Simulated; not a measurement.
The numbers below are computed, except where a source is named.
The rubidium ion Rb3+, configuration [Ar] 3d10 4s2 4p4.

Level of theory: Dirac Kohn-Sham, PBE, spin-unpolarised, spherical densities, point nucleus; open shells fill j = l - 1/2 first (a radial shooting solver on a logarithmic mesh with Libxc functionals).

Energy parts (Ry):
part                        energy
total                  -5957.67035
kinetic                 6127.78152
electron-nucleus      -14299.04181
Hartree                 2413.09787
exchange-correlation    -199.50794

Orbitals (lengths in bohr, moments of r in powers of bohr):
[
 {"orbital": "1s1/2", "occ.": "2", "eigenvalue (Ry)": "-1107.209", "<1/r>": "37.88", "<r^2>": "0.002187", "small-component weight": "1.81e-02"},
 {"orbital": "2s1/2", "occ.": "2", "eigenvalue (Ry)": "-150.1590", "<1/r>": "8.503", "<r^2>": "0.03722", "small-component weight": "3.61e-03"},
 {"orbital": "2p1/2", "occ.": "2", "eigenvalue (Ry)": "-136.4390", "<1/r>": "8.473", "<r^2>": "0.02845", "small-component weight": "3.61e-03"},
 {"orbital": "2p3/2", "occ.": "4", "eigenvalue (Ry)": "-131.9707", "<1/r>": "8.161", "<r^2>": "0.02987", "small-component weight": "3.51e-03"},
 {"orbital": "3s1/2", "occ.": "2", "eigenvalue (Ry)": "-24.49692", "<1/r>": "2.825", "<r^2>": "0.2990", "small-component weight": "8.98e-04"},
 {"orbital": "3p1/2", "occ.": "2", "eigenvalue (Ry)": "-19.58012", "<1/r>": "2.713", "<r^2>": "0.3056", "small-component weight": "8.46e-04"},
 {"orbital": "3p3/2", "occ.": "4", "eigenvalue (Ry)": "-18.90803", "<1/r>": "2.638", "<r^2>": "0.3179", "small-component weight": "8.21e-04"},
 {"orbital": "3d3/2", "occ.": "4", "eigenvalue (Ry)": "-10.30589", "<1/r>": "2.406", "<r^2>": "0.3330", "small-component weight": "7.04e-04"},
 {"orbital": "3d5/2", "occ.": "6", "eigenvalue (Ry)": "-10.19154", "<1/r>": "2.387", "<r^2>": "0.3377", "small-component weight": "6.97e-04"},
 {"orbital": "4s1/2", "occ.": "2", "eigenvalue (Ry)": "-4.69999", "<1/r>": "0.9642", "<r^2>": "2.192", "small-component weight": "1.72e-04"},
 {"orbital": "4p1/2", "occ.": "2", "eigenvalue (Ry)": "-3.48377", "<1/r>": "0.8519", "<r^2>": "2.759", "small-component weight": "1.39e-04"},
 {"orbital": "4p3/2", "occ.": "2", "eigenvalue (Ry)": "-3.40466", "<1/r>": "0.8347", "<r^2>": "2.854", "small-component weight": "1.35e-04"}
]

The highest occupied level is 4p3/2 at -46.323 eV. For comparison, the ionisation energy in NIST's Atomic Spectra Database is 52.2 eV (semi-empirical). In exact Kohn-Sham theory the highest level is minus the ionisation energy, but local and semilocal functionals leave it too shallow, through self-interaction and a potential that decays too fast; potentials with the right tail come closer. The density falls to 0.001 e/bohr^3 at r = 3.21 bohr. Summed over all electrons, <r^2> = 21.70 bohr^2, which gives a Langevin (diamagnetic) susceptibility term of -17.2 x 10^-6 cm^3/mol.

Run on one thread of a shared host, so times are rough (Arm Neoverse N1): 0.14 s of CPU time, 0.14 s wall, 14 iterations on 2476 mesh points.

Beside tabulated values, note that spin-unpolarised runs miss the spin-polarisation part of the exchange energy of open shells.
